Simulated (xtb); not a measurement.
xtb input (GFN-FF):

```bash
xtb mol.xyz --gfnff --opt tight --chrg 1 --uhf 1
```
mol.xyz:
```
6

O     -1.15161499    -0.07022744     0.13970715
H     -0.08967288    -0.05079669    -0.00592283
H     -1.49646346     0.62980952     0.72351125
H     -1.54047564    -0.93729943     0.35255106
O      1.31227691     0.15945957    -0.17069134
H      1.84131658    -0.35557039    -0.82226602
```

Output:

```
           -------------------------------------------------
          |                Calculation Setup                |
           -------------------------------------------------

molecular fragmentation (1/2 indicates fragments):
111122
# atoms in fragment 1/2:     4     2
 fragment masses (1/2) :       19.02       17.01
CMA distance (Bohr)    :   4.754
constraining FC (au)   :  0.0500

          ==================== Thresholds ====================
          CN  :   150.00000
          rep :   500.00000
          disp:  2500.00000
          HB1 :   250.00000
          HB2 :   450.00000

          Pauling EN used:
          Z : 1  EN :  2.20
          Z : 8  EN :  3.44
          electric field strengths (au): 0.000

           -------------------------------------------------
          |           Force Field Initialization            |
           -------------------------------------------------

          distances ...
          ----------------------------------------
          generating topology and atomic info file ...
          pair mat ...
          computing topology distances matrix with Floyd-Warshall algo ...
          making topology EEQ charges ...
          #fragments for EEQ constrain: 2
          ----------------------------------------
          generating topology and atomic info file ...
          pair mat ...
          computing topology distances matrix with Floyd-Warshall algo ...
          making topology EEQ charges ...
          rings ...
          # BATM   0
          # H in HB   4
          doing iterative Hueckel for 1 subsystem(s) ...

  atom   neighbors  erfCN metchar sp-hybrid imet pi  qest     coordinates
    1  O       3    2.74   0.00         3    0    0  -0.544   -2.176237   -0.132711    0.264008
    2  H       1    1.02   0.04         0    0    0   0.515   -0.169457   -0.095992   -0.011193
    3  H       1    0.97   0.01         0    0    0   0.515   -2.827906    1.190168    1.367238
    4  H       1    0.97   0.01         0    0    0   0.515   -2.911077   -1.771239    0.666225
    5  O       1    1.06   0.00         1    0    0  -0.385    2.479844    0.301335   -0.322560
    6  H       1    0.97   0.01         0    0    0   0.385    3.479584   -0.671931   -1.553858

          #atoms :   6
          #bonds :   4
          #angl  :   3
          #tors  :   0
          #nmol  :   2
          #optfrag :   2
           -------------------------------------------------
          |                   G F N - F F                   |
[...]
------------------------------------------------------------------------
 total energy gain   :        -0.0297203 Eh      -18.6498 kcal/mol
 total RMSD          :         0.5334070 a0        0.2823 Å
 total power (kW/mol):        -3.5468440 (step)********** (real)
------------------------------------------------------------------------

 ANCopt (total)                0 d,  0 h,  0 min,  0.002 sec
 optimizer setup                ...        0 min,  0.000 sec (  3.378%)
 model hessian                  ...        0 min,  0.000 sec (  4.223%)
 ANC generation                 ...        0 min,  0.000 sec (  7.024%)
 coordinate transformation      ...        0 min,  0.000 sec (  2.333%)
 single point calculation       ...        0 min,  0.000 sec ( 24.434%)
 optimization log               ...        0 min,  0.000 sec ( 16.256%)
 hessian update                 ...        0 min,  0.000 sec (  2.267%)
 rational function              ...        0 min,  0.000 sec ( 20.407%)

================
 final structure:
================
6
 xtb: 6.7.1 (edcfbbe)
O           -1.17840199265501       -0.10511315097763        0.32950982325493
H           -0.18914645735852       -0.10374459999385        0.03644064530848
H           -1.61502859867158        0.75578613218417        0.65787398450636
H           -1.72160844725681       -0.96723819466194        0.29216619959966
O            1.35705559752970       -0.10333715164870       -0.42165474539504
H            2.22249641841189       -0.10097789490201       -0.67744663727449

 Bond Distances (Angstroems)
 ---------------------------
O1-H2=1.0318         O1-H3=1.0196         O1-H4=1.0197         H2-O1=1.0318         H3-O1=1.0196         H4-O1=1.0197
O5-H6=0.9025         H6-O5=0.9025
 O  H  Rav=0.9934 sigma=0.0527  Rmin=0.9025  Rmax=1.0318     4

 selected bond angles (degree)
 --------------------
H3-O1-H2=120.06                H4-O1-H2=120.10                H4-O1-H3=119.84

 selected dihedral angles (degree)
 ---------------------------------

 CMA Distance (Angstroems)
 ---------------------------
R(CMA):  2.6974
           -------------------------------------------------
          |                Final Singlepoint                |
           -------------------------------------------------
         :::::::::::::::::::::::::::::::::::::::::::::::::::::
         ::                     SUMMARY                     ::
         :::::::::::::::::::::::::::::::::::::::::::::::::::::
         :: total energy               0.734624163696 Eh    ::
         :: gradient norm              0.000295185765 Eh/a0 ::
         ::.................................................::
         :: bond energy               -0.590211995222 Eh    ::
         :: angle energy               0.005980005563 Eh    ::
         :: torsion energy             0.000000000000 Eh    ::
         :: repulsion energy           0.057413397910 Eh    ::
         :: electrostat energy         1.267015444613 Eh    ::
         :: dispersion energy         -0.000580732813 Eh    ::
         :: HB energy                 -0.004991956355 Eh    ::
         :: XB energy                  0.000000000000 Eh    ::
         :: bonded atm energy          0.000000000000 Eh    ::
         :: external energy            0.000000000000 Eh    ::
         :: add. restraining           0.000000000000 Eh    ::
         :: total charge               1.000000000000 e     ::
         :::::::::::::::::::::::::::::::::::::::::::::::::::::

           -------------------------------------------------
          |                Property Printout                |
           -------------------------------------------------

molecular dipole:
                 x           y           z       tot (Debye)
 q only:       -0.993      -0.196       0.259       2.655
           -------------------------------------------------
          |                Geometry Summary                 |
           -------------------------------------------------

      molecular mass/u    :       36.0305728
   center of mass at/Å    :        0.0428724      -0.1042049      -0.0322719
  moments of inertia/u·Å² :        0.1569325E+01   0.6770415E+02   0.6927348E+02
rotational constants/cm⁻¹ :        0.1074197E+02   0.2489896E+00   0.2433490E+00

 * 3 selected distances

     #   Z          #   Z                                           value/Å
     1   8 O        2   1 H                                       1.0317549 (max)
     1   8 O        3   1 H                                       1.0196144 (min)
     1   8 O        4   1 H                                       1.0196703

 * 1 distinct bonds (by element types)

   Z      Z             #   av. dist./Å        max./Å        min./Å
   1 H    8 O           3     1.0236799     1.0317549     1.0196144

optimized geometry written to: xtbopt.xyz

           -------------------------------------------------
          | TOTAL ENERGY                0.734624163696 Eh   |
          | GRADIENT NORM               0.000295185765 Eh/α |
           -------------------------------------------------
########################################################################
[WARNING] Runtime exception occurred
-1- gfnff_setup: Could not read topology file.
########################################################################

------------------------------------------------------------------------
------------------------------------------------------------------------
 total:
Note: The following floating-point exceptions are signalling: IEEE_UNDERFLOW_FLAG IEEE_DENORMAL
normal termination of xtb
 SCF:
 ANC optimizer:
```
